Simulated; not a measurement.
Ti(C5H4vinyl)Cl3 (C7H7Cl3Ti), relaxed as a singlet with RKS PBE-D4/def2-SVP, starting from the GFN2-xTB geometry. Force threshold 0.03 eV/Å.

The relaxation made no stability test and no search for a lower SCF solution.

Start:

```xyz
18

Ti   -0.197   -0.667   -1.328
C     0.149    0.537    0.556
C     1.499    0.678    1.082
C     2.205   -0.326    1.594
C    -0.471    1.415   -0.380
C    -1.764    0.927   -0.656
C    -1.966   -0.246    0.111
C    -0.795   -0.488    0.861
H     1.925    1.673    1.022
H     3.201   -0.178    1.974
H     1.817   -1.334    1.627
H    -0.050    2.346   -0.741
H    -2.512    1.421   -1.265
H    -2.899   -0.790    0.199
H    -0.687   -1.239    1.634
Cl    1.458    0.109   -2.449
Cl   -1.488   -1.218   -2.953
Cl    0.575   -2.619   -0.889
```

Question: Estimate the energy that the relaxation releases and the steps that it takes.

Answer: 11.1 kcal/mol, in 14 steps; 64 s on 4 threads of Arm Neoverse V1 on a shared host. The force fell under the threshold at step 13, but the optimiser went on. No frequencies were taken in this run, so the end may be a saddle point.

Question: Does the start keep its bonding?

Answer: By distances, no bond broke or formed. The bond that changes most is Ti1–C2, from 2.26 to 2.37 Å (atoms count from 1).

Question: Predict the relaxed structure.

Answer: 
Cartesian coordinates in Å:
```
Ti -0.244 -0.641 -1.450
C 0.170 0.511 0.579
C 1.559 0.597 1.025
C 2.189 -0.295 1.819
C -0.462 1.432 -0.325
C -1.771 0.965 -0.609
C -1.972 -0.248 0.121
C -0.786 -0.528 0.849
H 2.115 1.476 0.655
H 3.241 -0.152 2.106
H 1.689 -1.203 2.195
H 0.017 2.318 -0.757
H -2.485 1.420 -1.305
H -2.866 -0.881 0.077
H -0.617 -1.409 1.477
Cl 1.319 0.410 -2.626
Cl -1.788 -1.197 -2.942
Cl 0.691 -2.575 -0.887
```
Bond lengths: 7 × C–C 1.35 to 1.46 Å; 5 × C–Ti 2.36 to 2.37 Å; 3 × Cl–Ti 2.22 Å; 7 × C–H 1.10 Å.
